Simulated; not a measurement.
Start from `C[CH](C)[GaH2]` and change one element to get `BC(C)C`.

PBE0-D4/def2-TZVP geometries, multiplicity 1.

Scalar relativity is left out up to krypton.

| property | `C[CH](C)[GaH2]` |
| --- | --- |
| ideal-gas entropy at 298 K and 1 bar (rigid rotor, harmonic PBE0-D4/def2-TZVP) / J/(mol·K) | 349 |
| LUMO energy (PBE/def2-TZVPP) / eV | -2.27 |
| HOMO–LUMO gap (B3LYP/def2-TZVPP) / eV | 5.26 |
| zero-point energy (PBE0-D4/def2-TZVP) / kJ/mol | 276.9 |
| LUMO energy (ωB97M-V/def2-TZVPP) / eV | 0.20 |
| size of the dipole moment (B3LYP/def2-TZVPP) / D | 0.78 |

Give the same properties after the change, and the shifts. (Estimate.)

The program gave:
```tsv
property	`BC(C)C`	shift
ideal-gas entropy at 298 K and 1 bar (rigid rotor, harmonic PBE0-D4/def2-TZVP) / J/(mol·K)	307	-42
LUMO energy (PBE/def2-TZVPP) / eV	-2.21	0.06
HOMO–LUMO gap (B3LYP/def2-TZVPP) / eV	6.73	1.47
zero-point energy (PBE0-D4/def2-TZVP) / kJ/mol	296.4	19.5
LUMO energy (ωB97M-V/def2-TZVPP) / eV	0.67	0.47
size of the dipole moment (B3LYP/def2-TZVPP) / D	0.65	-0.13
```

With PBE0 the HOMO falls by 1.16 eV and the LUMO rises by 0.26 eV, so the gap widens by about 1.42 eV. PBE moves the HOMO by -0.99 eV and ωB97M-V by -1.30 eV. Dipoles are sizes alone; their direction can turn. Modes under 60 cm⁻¹, often nearly free rotors, make the harmonic entropy too high.

B3LYP here is the variant with VWN-RPA as its local correlation; programs differ in this.

Positive LUMOs are unbound, so they and the gaps depend on the basis.

Wall times of runs on species here (13 atoms): PBE0-D4/def2-TZVPP single point (2 runs), 3 to 6 s each; B97M-V/def2-TZVPP single point (2 runs), 9 to 13 s each; wB97M-V/def2-TZVPP single point (2 runs), 12 to 21 s each; PBE0-D4/def2-TZVP relaxation (2 runs), 41 s to 1.8 min each; PBE0-D4/def2-TZVP vibrational analysis (2 runs), 2.5 to 5.3 min each. They ran on 2 to 4 threads of Arm Neoverse V2 (where recorded). Some hosts were shared, and the program was a development build.
